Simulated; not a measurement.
Sc3.25+, 17.75 electrons, occupied as [Ne] 3s2 3p(up 3, down 2.75) (fractional occupations, a model configuration). Method: scalar-relativistic Kohn-Sham, PBE, spin-polarised, spherical densities, finite nucleus; Fermi nuclear charge, rms radius 3.5459 fm; computed with a radial shooting solver on a logarithmic mesh with Libxc functionals.

Local quantities along the radius. ELF = 1/(1 + alpha^2) is the electron localisation function; alpha = (tau - tau_W)/tau_unif compares the Pauli kinetic energy density with that of the uniform gas (summed over spins). tau is taken from the large components.

r (bohr)    ELF    alpha
0.004274  1.000  0.01462
0.00539   1.000  0.01542
0.006853  1.000  0.01663
0.008642  1.000  0.01833
0.0109    1.000  0.02079
0.01374   0.999  0.02445
0.01747   0.999  0.03030
0.02204   0.998  0.03947
0.02779   0.997  0.05512
0.03505   0.993  0.08382
0.0442    0.980   0.1411
0.05618   0.932   0.2711
0.07085   0.764   0.5564
0.08936   0.447    1.111
0.1127    0.267    1.655
0.1433    0.336    1.406
0.1807    0.596   0.8236
0.2278    0.795   0.5080
0.2873    0.852   0.4174
0.3653    0.764   0.5559
0.4606    0.324    1.443
0.5809    0.112    2.812
0.7326    0.431    1.148
0.9314    0.844   0.4305
1.175     0.886   0.3584
1.481     0.817   0.4729
1.868     0.571   0.8667
2.375     0.160    2.291
2.995     0.013    8.702
3.777     0.000    53.62

On this mesh the ELF has minima near r = 0.11, 0.58 bohr, which separate the shells, and maxima near 0.29 (0.85), 1.2 (0.89).

Run time: the calculation behind this needed 0.16 s of wall time on one thread of Arm Neoverse N1. The host was shared, so the time is rough.
